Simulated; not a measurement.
Coupled-cluster diagnostics for InMe2(OH) (C2H7InO).

Geometry of the singlet (PBE-D4/def2-SVP):

Cartesian coordinates in Å:
```
C -0.4930 -2.0813 0.0336
C 1.0231 1.5753 0.8066
In -0.1454 0.0452 -0.2171
O -1.2307 0.6678 -1.8315
H 0.4111 -2.6038 0.3995
H -0.8035 -2.4995 -0.9424
H -1.3123 -2.2290 0.7647
H 0.6774 1.6627 1.8554
H 0.9141 2.5541 0.3021
H 2.0912 1.2815 0.8109
H -1.1320 1.6269 -1.9817
```

In the def2 sets In takes a core potential; there is no spin–orbit coupling. Correlated methods freeze 7 core orbitals; core or outer-core shells of In are correlated, in sets that lack core-valence functions.

Q: Estimate the CCSD(T) correlation energy, the shares of MP2 and (T), T1 and the reference's ⟨S²⟩ for: charge 0, singlet, own geometry in def2-SVP; and the rough time on 2 threads of Intel Xeon Platinum 8488C on a shared host.

A: 
| state | basis | correlation (eV) | MP2 share (%) | (T) share (%) | T1 | ⟨S²⟩ (pure) | wall time |
| --- | --- | --- | --- | --- | --- | --- | --- |
| charge 0, singlet, own geometry | def2-SVP | -17.470 | 90.5 | 2.8 | 0.014 | 0.00 (0.00) | 11 s |
Customary marks for T1 are 0.02 (closed shells), 0.045 (open shells) and about 0.05 (3d metals). T1 stays under 0.02 throughout.
